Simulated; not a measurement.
Consider the ligand exchange at a Zn–C bond: `C[CH2][Zn][F]` + silanol → `[F][Zn][O][SiH3]` + ethane.

Computed with an electronic-structure code on PBE0-D4/def2-TZVP structures; ΔE is electronic, products minus reactants. CCSD(T)/CBS is the MP2 limit (def2-TZVPP, def2-QZVPP) plus CCSD(T) − MP2 in def2-TZVPP, frozen cores. This one scheme is used for every species. DFT in def2-TZVPP. Scalar relativity is left out up to krypton. One conformer a species, not always the lowest.

```csv
level,ΔE (kJ/mol)
r2SCAN,-63.0
CCSD(T)/def2-TZVPP,-71.1
```

Question: What does CCSD(T)/CBS give? (An estimate is asked.)

Answer: The calculation gave: -71.4 kJ/mol. The listed levels differ from it by 8.4, 0.3 kJ/mol.

Largest T1 diagnostic among the species: 0.017.

From BLYP to BHLYP (50 % exact exchange), in def2-TZVPP and without D4, ΔE moves by −17.0 kJ/mol. At CCSD(T), def2-SVP lies −17.8 kJ/mol from the extrapolated value and def2-TZVPP +0.3 kJ/mol. Leaving LDA and LC-ωPBE aside and taking each functional with its dispersion term where it has one, the values, not all of them listed here, spread over 25.3 kJ/mol, from BHLYP-D4 to PBE-D4. LDA lies +6.3 kJ/mol from PBE without D4.

Wall-clock times of runs on species here (6 to 8 atoms): CCSD(T)/def2-SVP single point (2 runs), 0.4 to 0.5 s each; CCSD(T)/def2-QZVPP single point, 4.8 min. They ran on 2 threads (processor not recorded). The program was a development build.
